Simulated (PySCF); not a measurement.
Intended: C₂H₅ClFIn (SMILES C[CH2][In]([F])[Cl]), singlet, at a GFN2-xTB geometry (such geometries of metal compounds can be far from the true shape) (all electrons, no relativity), CASSCF(2,3)/STO-3G in PySCF.

PySCF was given this input:
```python
from pyscf import gto, scf, mcscf
import numpy

mol = gto.Mole()
mol.atom = '''
    In   -0.029089    0.080032    0.054225
    F     1.410541    0.704748   -1.176340
    Cl   -0.872898    1.860969    1.285047
    C    -0.278401   -2.167686   -0.237118
    C     0.657283   -2.623922   -1.324050
    H    -1.328941   -2.309998   -0.482662
    H    -0.057258   -2.606683    0.733774
    H     1.692502   -2.400407   -1.067439
    H     0.429249   -2.131692   -2.269107
    H     0.560929   -3.702336   -1.463325
'''
mol.basis = 'sto-3g'
mol.charge = 0
mol.spin = 0
mol.verbose = 4
mol.build()

mf = scf.RHF(mol)
mf.kernel()
mc = mcscf.CASSCF(mf, 3, 2)
mc.fix_spin_(ss=0.0)
mc.max_cycle_macro = 1
mc.kernel()
occ = numpy.linalg.eigvalsh(mc.fcisolver.make_rdm1(mc.ci, mc.ncas, mc.nelecas))[::-1]
ss = mc.fcisolver.spin_square(mc.ci, mc.ncas, mc.nelecas)[0]
print('natural occupations', occ.round(4), ' <S^2>', round(ss, 4))
```

The log (banner, timings and long lists left out):

```
******** <class 'pyscf.mcscf.mc1step.CASSCF'> ********
CAS (1e+1e, 3o), ncore = 45, nvir = 8
max_cycle_macro = 1
max_cycle_micro = 4
conv_tol = 1e-07
conv_tol_grad = None
orbital rotation max_stepsize = 0.02
orbital rotation threshold for CI restart = 0.01
augmented hessian ah_max_cycle = 30
augmented hessian ah_conv_tol = 1e-12
augmented hessian ah_linear dependence = 1e-14
augmented hessian ah_level shift = 1e-08
augmented hessian ah_start_tol = 2.5
augmented hessian ah_start_cycle = 3
augmented hessian ah_grad_trust_region = 3
kf_trust_region = 3
kf_interval = 4
ci_response_space = 4
ci_grad_trust_region = 3
with_dep4 0
natorb = False
canonicalization = True
sorting_mo_energy = False
ao2mo_level = 2
internal_rotation = False
******** <class 'pyscf.fci.addons.SpinPenaltyFCISolver'> ********
max. cycles = 50
conv_tol = 1e-08
davidson only = True
linear dependence = 1e-12
level shift = 0.001
max iter space = 12
nroots = 1
pspace_size = 400
spin = None
CASCI E = -6313.31277769496  S^2 = 0.0000000
Set conv_tol_grad to 0.000316228
macro iter   1 ( 21 JK    4 micro), CASSCF E = -6313.32194579756  dE = -9.16810260e-03  S^2 = 0.0000000
               |grad[o]|=0.0115  |grad[c]|=0.0149  |ddm|=0.0378  |maxRot[o]|=0.314
1-step CASSCF not converged,   1 macro ( 21 JK   4 micro) steps
CASSCF canonicalization
Density matrix diagonal elements [1.96518390e+00 1.83800239e-04 3.46323028e-02]
CASSCF energy = -6313.32194579756
CASCI E = -6313.32194579756  E(CI) = -1.09010155586202  S^2 = 0.0000000
natural occupations [1.9655e+00 3.4300e-02 2.0000e-04]  <S^2> 0.0
```

Task: Diagnose this run.

Result: max_cycle_macro is too small. The run doesn't converge: `1-step CASSCF not converged,   1 macro ( 21 JK   4 micro) steps`. Mend: leave the default.
```diff
 mc.fix_spin_(ss=0.0)
-mc.max_cycle_macro = 1
 mc.kernel()
```
The mended run converges to -6313.32754 Eh.
